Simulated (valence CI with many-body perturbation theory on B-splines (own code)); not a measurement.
E1 line list for Mt⁶⁺

Computed by valence CI with perturbative core correlation (CI+MBPT): three valence electrons over a frozen Dirac-Fock core [Rn] 5f14, radial functions for each j: 7 s, 7 p, 8 d, 6 f, 4 g, 1 h, with the one-electron correlation potential Σ1, the two-electron term Σ2, the three-electron term Σ3, Breit, model QED; selected CI, second order for the rest (own B-spline code, finite nucleus).

No measured spectrum was set against this ion. As an estimate, terms of the open shell hold to 2 to 4 % of their energy, and close levels can change places; different configurations can be misplaced against each other by 1,000 to 8,000 cm⁻¹. The list stops below the first excitations out of the core. The start configuration was taken from a lighter ion of the sequence.

Lines 151 to 200 of 562 in falling wavelength, among levels below 32.258 eV, chosen from the strongest by gf and those to the six lowest levels. Wavelengths and rates use the calculated energies, so an error of 2000 cm⁻¹ moves a line at 765.3 Å by 1.5 % and its rate by three times that or more. Electric multipoles are in the length gauge, E1 and E2 with the static RPA response of the core. Weak lines are less certain than strong ones. Lines between different terms over intervals too small for the method are left out, as are lines whose strength nearly cancels. Where a level lies close to another of its J and parity, the split of strength between their lines is uncertain. The highest levels of a list are the least certain.

Levels are named by their leading jj configuration (3d3/2^4 stands for four electrons in 3d with j = 3/2), which in mixed levels can hold well under half, so a name can repeat and another be missing. Letters in brackets count levels of one name in rising energy.

```tsv
λ vac (Å)	Upper	Lower	A (s⁻¹)	S (a.u.)
765.3	(6d3/2 6d5/2 7p1/2) J=7/2 [b]	(6d3/2 6d5/2^2) J=5/2 [a]	2.51e+07	4.44e-02
764.2	(6d3/2^2 7p3/2) J=3/2 [a]	(6d3/2^2 7s) J=1/2	1.69e+08	1.49e-01
761.6	(6d3/2 6d5/2 7p3/2) J=9/2 [a]	(6d3/2 6d5/2 7s) J=7/2 [b]	2.66e+07	5.80e-02
760.6	(6d3/2 6d5/2 7p3/2) J=1/2 [a]	(6d3/2 6d5/2 7s) J=1/2	2.41e+08	1.05e-01
759.6	(6d3/2 6d5/2 7p1/2) J=3/2 [b]	(6d3/2 6d5/2^2) J=5/2 [a]	1.63e+08	1.41e-01
759.5	(6d3/2^2 7p1/2) J=3/2	(6d3/2^2 6d5/2) J=3/2	3.00e+07	2.60e-02
757.8	(6d3/2 6d5/2 7p3/2) J=7/2 [a]	(6d3/2 6d5/2 7s) J=7/2 [b]	2.24e+08	3.85e-01
754.7	(6d3/2 6d5/2 7p3/2) J=5/2 [a]	(6d3/2 6d5/2 7s) J=7/2 [b]	6.96e+07	8.85e-02
753.6	(6d3/2^2 7p3/2) J=3/2 [b]	(6d3/2 6d5/2 7s) J=5/2 [b]	1.08e+08	9.10e-02
753.2	(6d3/2 7s 7p1/2) J=3/2 [b]	(6d3/2 6d5/2 7s) J=3/2 [a]	8.13e+07	6.86e-02
752.6	(6d3/2 6d5/2 7p1/2) J=5/2 [a]	(6d3/2^2 6d5/2) J=5/2 [b]	6.06e+07	7.65e-02
750.1	(6d3/2 6d5/2 7p3/2) J=5/2 [a]	(6d3/2 6d5/2 7s) J=3/2 [b]	8.77e+07	1.10e-01
746.7	(6d5/2^2 7p1/2) J=7/2	(6d5/2^3) J=9/2	8.63e+07	1.42e-01
743.7	(6d3/2 6d5/2 7p3/2) J=3/2 [b]	(6d3/2 6d5/2 7s) J=1/2	9.67e+08	7.85e-01
743.5	(6d3/2 6d5/2 7p1/2) J=5/2 [b]	(6d3/2 6d5/2^2) J=3/2 [a]	4.25e+07	5.17e-02
738.8	(6d3/2 6d5/2 7p3/2) J=3/2 [a]	(6d3/2 6d5/2 7s) J=3/2 [b]	8.53e+07	6.80e-02
734.2	(6d5/2 7s 7p1/2) J=7/2	(6d5/2^2 7s) J=9/2	5.89e+07	9.20e-02
733.5	(6d3/2 6d5/2 7p3/2) J=7/2 [a]	(6d3/2 6d5/2 7s) J=5/2 [b]	2.44e+08	3.80e-01
730.9	(6d3/2^2 7p1/2) J=3/2	(6d3/2^2 6d5/2) J=5/2 [a]	4.70e+05	3.62e-04
730.6	(6d3/2 6d5/2 7p3/2) J=5/2 [a]	(6d3/2 6d5/2 7s) J=5/2 [b]	8.39e+08	9.69e-01
728.4	(6d3/2 7s 7p1/2) J=5/2	(6d5/2^3) J=5/2	4.73e+07	5.41e-02
727.3	(6d3/2 6d5/2 7p3/2) J=7/2 [b]	(6d3/2 6d5/2 7s) J=7/2 [b]	4.42e+08	6.72e-01
720.4	(6d5/2 7s 7p1/2) J=5/2	(6d3/2 6d5/2 7s) J=7/2 [b]	1.56e+08	1.73e-01
719.9	(6d3/2 6d5/2 7p3/2) J=3/2 [a]	(6d3/2 6d5/2 7s) J=5/2 [b]	4.28e+08	3.16e-01
719.2	(6d3/2 6d5/2 7p3/2) J=1/2 [a]	(6d3/2 6d5/2 7s) J=3/2 [b]	1.46e+09	5.37e-01
717.1	(6d5/2^2 7p1/2) J=3/2	(6d3/2^2 7s) J=5/2	2.39e+08	1.74e-01
716.5	(6d5/2^2 7p1/2) J=3/2	(6d3/2 6d5/2^2) J=3/2 [b]	1.27e+08	9.19e-02
716.3	(6d5/2 7s 7p1/2) J=5/2	(6d3/2 6d5/2 7s) J=3/2 [b]	2.65e+08	2.88e-01
715.4	(6d3/2 6d5/2 7p3/2) J=9/2 [a]	(6d3/2 6d5/2 7s) J=9/2	1.96e+08	3.54e-01
713.8	(6d5/2^2 7p1/2) J=5/2	(6d3/2^2 7s) J=5/2	9.83e+07	1.06e-01
713.7	(6d3/2 6d5/2 7p3/2) J=3/2 [c]	(6d3/2 6d5/2 7s) J=1/2	7.67e+08	5.50e-01
713.2	(6d5/2^2 7p1/2) J=5/2	(6d3/2 6d5/2^2) J=3/2 [b]	1.93e+08	2.07e-01
713.1	(6d3/2^2 7p1/2) J=1/2	(6d3/2^2 6d5/2) J=1/2	9.10e+07	3.26e-02
712.6	(6d3/2 6d5/2 7p1/2) J=5/2 [b]	(6d3/2 6d5/2^2) J=7/2 [a]	1.17e+08	1.25e-01
712.1	(6d3/2 6d5/2 7p3/2) J=7/2 [a]	(6d3/2 6d5/2 7s) J=9/2	7.25e+07	1.03e-01
705.9	(6d3/2 7s 7p1/2) J=1/2	(6d3/2 6d5/2^2) J=3/2 [c]	1.59e+08	5.51e-02
705.8	(6d3/2^2 7p3/2) J=3/2 [b]	(6d3/2 6d5/2 7s) J=5/2 [a]	1.68e+08	1.17e-01
705.7	(6d3/2 6d5/2 7p3/2) J=1/2 [b]	(6d3/2 6d5/2 7s) J=1/2	2.72e+09	9.42e-01
704.8	(6d3/2 6d5/2 7p3/2) J=7/2 [b]	(6d3/2 6d5/2 7s) J=5/2 [b]	2.35e+09	3.25e+00
704.2	(6d3/2 7s 7p1/2) J=5/2	(6d3/2 6d5/2^2) J=3/2 [c]	1.40e+08	1.44e-01
704.1	(6d3/2 6d5/2 7p3/2) J=3/2 [b]	(6d3/2 6d5/2 7s) J=3/2 [b]	1.94e+08	1.34e-01
702.5	(6d3/2 6d5/2 7p3/2) J=5/2 [b]	(6d3/2 6d5/2 7s) J=7/2 [b]	8.31e+07	8.53e-02
701.7	(6d3/2 6d5/2 7p3/2) J=7/2 [c]	(6d3/2 6d5/2 7s) J=7/2 [b]	1.95e+09	2.66e+00
701.4	(6d3/2 6d5/2 7p3/2) J=9/2 [b]	(6d3/2 6d5/2 7s) J=7/2 [b]	2.49e+09	4.24e+00
700.7	(6d3/2 6d5/2 7p3/2) J=5/2 [a]	(6d3/2 6d5/2 7s) J=3/2 [a]	2.15e+08	2.19e-01
698.9	(6d3/2 6d5/2 7p1/2) J=5/2 [b]	(6d3/2^2 6d5/2) J=5/2 [b]	3.47e+08	3.50e-01
698.5	(6d3/2 6d5/2 7p3/2) J=5/2 [b]	(6d3/2 6d5/2 7s) J=3/2 [b]	1.86e+09	1.87e+00
698.4	(6d5/2 7s 7p1/2) J=5/2	(6d3/2 6d5/2 7s) J=5/2 [b]	1.24e+08	1.25e-01
698.1	(6d3/2 7s 7p1/2) J=3/2 [b]	(6d3/2 6d5/2^2) J=3/2 [c]	5.81e+07	3.90e-02
697.8	(6d3/2^2 7p3/2) J=3/2 [a]	(6d3/2^2 7s) J=5/2	3.03e+08	2.03e-01
```

Time and hardware: the run behind this took 98 s of wall time on one thread of Arm Neoverse V1. The host was shared with other jobs, which can slow a run.
